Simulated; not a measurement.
Ra4+, 84 electrons, occupied as [Xe] 4f14 5d9 6s2 6p4 6d1 (not the ground configuration). All-electron calculation, scalar-relativistic Kohn-Sham, r2SCAN, spin-polarised, spherical densities, finite nucleus; open shells are filled with parallel spins first (spin-orbit coupling, left out, can overturn this in heavy ions); meta-GGA in the generalised Kohn-Sham scheme; Fermi nuclear charge, rms radius 5.7211 fm. Program: a radial shooting solver on a logarithmic mesh with Libxc functionals.

Normalised radial functions P(r) = r R(r), r in bohr:

```
   r/bohr * 6s up, o 6p up, + 6p down (the largest magnitude, 0.9, reaches the edge; | marks zero, & curves that meet)
 0.002241                             &  *
 0.003038                             &  *
 0.004117                             |& *
  0.00558                             |&  *
 0.007502                             |& *
  0.01017                             | &*
  0.01378                             |* &
  0.01867                            *|   &
  0.02531                          *  |    &
   0.0343                        *    |    &
  0.04648                        *    |  &
    0.063                            *&
  0.08538                         &   |   *
   0.1157                      &      |       *
   0.1568                          &  |  *
   0.2125                      *      |    &
    0.288                   *         |        o+
   0.3904                             |* &
   0.5291                   &         |              *
    0.717               +o            |          *
    0.964                    *        &
    1.307  *                          |                  &
    1.771   *                         |                         &
      2.4                *            |                  &
    3.252                         *   |      &
    4.408                             *o+
    5.974                             &
    8.096                             &
```

6s up: eigenvalue -76.502 eV, 5 radial nodes at r = 0.0166, 0.0678, 0.174, 0.386, 0.854 bohr, <r> = 1.60 bohr, 90 % of the charge inside 2.26 bohr. 6p up: eigenvalue -55.112 eV, 4 radial nodes at r = 0.0631, 0.180, 0.418, 0.967 bohr, <r> = 1.88 bohr, 90 % of the charge inside 2.67 bohr. 6p down: eigenvalue -51.798 eV, 4 radial nodes at r = 0.0631, 0.180, 0.418, 0.965 bohr, <r> = 1.88 bohr, 90 % of the charge inside 2.67 bohr.

Time and hardware: the calculation behind this took 0.38 s of wall time on one thread (processor not recorded).
